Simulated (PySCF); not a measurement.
Intended: C$_{2}$H$_{10}$BNSi, singlet, geometry from GFN2-xTB, PySCF with PBE0/6-31G, IEF-PCM(water).

The PySCF input:
```python
from pyscf import gto, scf, dft, solvent

mol = gto.Mole()
mol.atom = '''
    Si    0.92940338   -0.66658501   -0.18125351
    N     2.00086958    0.65828137   -0.51251799
    B    -0.87043936    0.02384502    0.19287800
    C    -2.08885083   -0.97109571    0.27510589
    C    -1.13864756    1.56218913    0.40659142
    H     1.07694157   -1.48671074   -1.39821587
    H     1.45033890   -1.54699022    0.90018641
    H     2.95162353    0.45006221   -0.77188997
    H     1.99656839    1.44666251    0.11439167
    H    -2.93288473   -0.60284583    0.85716156
    H    -1.82799629   -1.96222224    0.64254899
    H    -2.45997325   -1.11785425   -0.74201798
    H    -2.18644341    1.85272099    0.34230963
    H    -0.57031828    2.18697141   -0.28109855
    H    -0.79840353    1.83864114    1.40722527
'''
mol.basis = '6-31g'
mol.verbose = 4
mol.build()

mf = dft.RKS(mol)
mf.xc = 'pbe0'
mf.PCM()
mf.kernel()
```

Output, abridged:

```
PySCF version 2.14.0

[INPUT] verbose = 4
[INPUT] num. atoms = 15
[INPUT] num. electrons = 48
[INPUT] charge = 0
[INPUT] spin (= nelec alpha-beta = 2S) = 0
[INPUT] symmetry False subgroup None
[INPUT] Mole.unit = angstrom
[INPUT] Symbol           X                Y                Z      unit          X                Y                Z       unit  Magmom
[...]
nuclear repulsion = 214.296559558262
number of shells = 47
number of NR pGTOs = 174
number of NR cGTOs = 69
basis = 6-31g
ecp = {}

******** <class 'pyscf.dft.rks.RKS'> ********
method = RKS
initial guess = minao
damping factor = 0
level_shift factor = 0
DIIS = <class 'pyscf.scf.diis.CDIIS'>
diis_start_cycle = 1
diis_space = 8
diis_damp = 0
SCF conv_tol = 1e-09
SCF conv_tol_grad = None
SCF max_cycles = 50
direct_scf = True
direct_scf_tol = 1e-13
XC library pyscf.dft.libxc version 7.1.2
    S. Lehtola, C. Steigemann, M. J. T. Oliveira, and M. A. L. Marques,  SoftwareX 7, 1–5 (2018)
XC functionals = pbe0
    C. Adamo and V. Barone,  J. Chem. Phys. 110, 6158 (1999)
    M. Ernzerhof and G. E. Scuseria,  J. Chem. Phys. 110, 5029 (1999)
radial grids:
    Treutler-Ahlrichs [JCP 102, 346 (1995); DOI:10.1063/1.469408] (M4) radial grids

becke partition: Becke, JCP 88, 2547 (1988); DOI:10.1063/1.454033
pruning grids: <function nwchem_prune>
grids dens level: 3
symmetrized grids: False
atomic radii adjust function: <function treutler_atomic_radii_adjust>
small_rho_cutoff = 0
Set gradient conv threshold to 3.16228e-05
Initial guess from minao.
tot grids = 173448
init E= -451.093876914822
[...]
cycle= 1 E= -450.837697699993  delta_E= 0.256  |g|= 0.558  |ddm|= 3.22
[...]
cycle= 2 E= -450.800092865412  delta_E= 0.0376  |g|= 0.683  |ddm|= 1.19
[...]
cycle= 3 E= -450.91406601225  delta_E= -0.114  |g|= 0.0716  |ddm|= 0.724
[...]
cycle= 4 E= -450.915258487422  delta_E= -0.00119  |g|= 0.0198  |ddm|= 0.0924
[...]
cycle= 5 E= -450.915359402091  delta_E= -0.000101  |g|= 0.00169  |ddm|= 0.0209
[...]
cycle= 6 E= -450.915360756679  delta_E= -1.35e-06  |g|= 0.000249  |ddm|= 0.00498
[...]
cycle= 7 E= -450.915360782039  delta_E= -2.54e-08  |g|= 7.45e-05  |ddm|= 0.000707
[...]
cycle= 8 E= -450.915360784266  delta_E= -2.23e-09  |g|= 1.89e-05  |ddm|= 0.000155
[...]
cycle= 9 E= -450.915360784403  delta_E= -1.36e-10  |g|= 3.89e-06  |ddm|= 4.16e-05
[...]
Extra cycle  E= -450.91536078441  delta_E= -7.16e-12  |g|= 3.32e-06  |ddm|= 1.04e-05
converged SCF energy = -450.91536078441
```

Question: Diagnose this run.

Answer: mf.PCM() returns a new object, which wasn't kept. The run ends without an error, but with the wrong result: -450.91536 Eh against -450.92297 Eh for the correct input (4.78 kcal/mol). Mend: mf = mf.PCM().
```diff
 mf.xc = 'pbe0'
-mf.PCM()
+mf = mf.PCM()
+mf.with_solvent.method = 'IEF-PCM'
+mf.with_solvent.eps = 78.3553
 mf.kernel()
```
